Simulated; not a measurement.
The numbers below are computed, except where a source is named.
Fm2+, 98 electrons, occupied as [Rn] 5f11 6f1 (not the ground configuration). Level of theory: Dirac Kohn-Sham, PBEsol, spin-unpolarised, spherical densities, finite nucleus; open shells fill j = l - 1/2 first; Fermi nuclear charge, rms radius 5.89 fm (estimated from 0.836 A^(1/3) + 0.57 fm) (a radial shooting solver on a logarithmic mesh with Libxc functionals).

Unscreened Slater integrals over Kohn-Sham orbitals (eV). Large and small components are both included. Empty in this configuration: 6f7/2.

integral,value
"F0(6f5/2,6f5/2)",4.1962
"F2(6f5/2,6f5/2)",2.3243
"F4(6f5/2,6f5/2)",1.5540
"F0(6f5/2,5f7/2)",5.3291
"F2(6f5/2,5f7/2)",0.47166
"F4(6f5/2,5f7/2)",0.14296
"G2(6f5/2,5f7/2)",0.10112
"G4(6f5/2,5f7/2)",0.076800
"G6(6f5/2,5f7/2)",0.059395
"F0(6f5/2,5f5/2)",5.3329
"F2(6f5/2,5f5/2)",0.45218
"F4(6f5/2,5f5/2)",0.13604
"G0(6f5/2,5f5/2)",0.095815
"G2(6f5/2,5f5/2)",0.099435
"G4(6f5/2,5f5/2)",0.075149
"F0(6f5/2,6p3/2)",5.2691
"F2(6f5/2,6p3/2)",0.81689
"G2(6f5/2,6p3/2)",0.12750
"G4(6f5/2,6p3/2)",0.095449
"F0(6f5/2,6f7/2)",4.1819
"F2(6f5/2,6f7/2)",2.3191
"F4(6f5/2,6f7/2)",1.5519
"G2(6f5/2,6f7/2)",2.3189
"G4(6f5/2,6f7/2)",1.5518
"G6(6f5/2,6f7/2)",1.1494
"F0(5f7/2,5f7/2)",22.924
"F2(5f7/2,5f7/2)",11.326
"F4(5f7/2,5f7/2)",7.3829
"F6(5f7/2,5f7/2)",5.4173
"F0(5f7/2,5f5/2)",23.257
"F2(5f7/2,5f5/2)",11.500
"F4(5f7/2,5f5/2)",7.5012
"G2(5f7/2,5f5/2)",11.480
"G4(5f7/2,5f5/2)",7.4908
"G6(5f7/2,5f5/2)",5.4992
"F0(5f7/2,6p3/2)",17.346
"F2(5f7/2,6p3/2)",7.3458
"G2(5f7/2,6p3/2)",4.5069
"G4(5f7/2,6p3/2)",3.3635
"F0(5f7/2,6f7/2)",5.2955
"F2(5f7/2,6f7/2)",0.46868
"F4(5f7/2,6f7/2)",0.14514
"F6(5f7/2,6f7/2)",0.082802
"G0(5f7/2,6f7/2)",0.10542
"G2(5f7/2,6f7/2)",0.10882
"G4(5f7/2,6f7/2)",0.081967
"G6(5f7/2,6f7/2)",0.063239
"F0(5f5/2,5f5/2)",23.605
"F2(5f5/2,5f5/2)",11.691
"F4(5f5/2,5f5/2)",7.6340
"F0(5f5/2,6p3/2)",17.473
"F2(5f5/2,6p3/2)",7.2596
"G2(5f5/2,6p3/2)",4.2839
"G4(5f5/2,6p3/2)",3.2231
"F0(5f5/2,6f7/2)",5.2995
"F2(5f5/2,6f7/2)",0.45007
"F4(5f5/2,6f7/2)",0.13880
"G2(5f5/2,6f7/2)",0.10771
"G4(5f5/2,6f7/2)",0.080655
"G6(5f5/2,6f7/2)",0.062157
"F0(6p3/2,6p3/2)",15.109
"F2(6p3/2,6p3/2)",8.2807
"F0(6p3/2,6f7/2)",5.2307
"F2(6p3/2,6f7/2)",0.79617
"G2(6p3/2,6f7/2)",0.11287
"G4(6p3/2,6f7/2)",0.086793
"F0(6f7/2,6f7/2)",4.1679
"F2(6f7/2,6f7/2)",2.3145
"F4(6f7/2,6f7/2)",1.5502
"F6(6f7/2,6f7/2)",1.1487

Time and hardware: the run behind this needed 0.29 s on one thread (processor not recorded).
